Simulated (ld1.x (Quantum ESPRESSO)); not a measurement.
# Plane-wave convergence, TM potential for francium

* Element: Fr (Z = 87)
* Generator: ld1.x (Quantum ESPRESSO) 7.5
* Type: norm-conserving Troullier–Martins (Kleinman–Bylander form)
* Functional: PBEsol
* Relativity: scalar-relativistic
* Frozen core: [Rn]
* Valence charge: 1
* Reference configuration: 7s1 7p0
* Partial waves: 7s (bound): rc 4.20 bohr; 7p (bound, empty): rc 4.10 bohr; 6d channel at 0.05 Ry: rc 3.30 bohr
* Local potential: all-electron potential smoothed inside 3.95 bohr (lloc = -2)
* Core correction: a·sin(br)/r model core inside 1.80 bohr

The pseudo-atom Hamiltonian at the reference potential is diagonalised in spherical Bessel functions j_l(qr) that vanish at 20 bohr, with q² up to the cutoff. All-electron valence levels (Ry): 7s -0.1595, 7p -0.0427.

Problem. How do the lowest levels (Ry) of each channel move with the cutoff, and are there ghosts?

Solution.

| cutoff (Ry) | s #1 | p #1 | d #1 | d #2 | f #1 | f #2 | Σ f·Δε (mRy) |
| --- | --- | --- | --- | --- | --- | --- | --- |
| 8 | -0.1596 | -0.0394 | -0.0143 | 0.0655 | 0.0804 | 0.1947 | 0.0 |
| 10 | -0.1597 | -0.0404 | -0.0143 | 0.0654 | 0.0804 | 0.1947 | 0.0 |
| 400 | -0.1597 | -0.0418 | -0.0143 | 0.0654 | 0.0804 | 0.1947 | 0.0 |

Result: no extra level below or beside the all-electron valence levels (s, p, d, f tested); 10 mRy is reached at 6 Ry and 1 mRy at 6 Ry.

The run behind this took 2.3 s of wall time on one thread (processor not recorded).
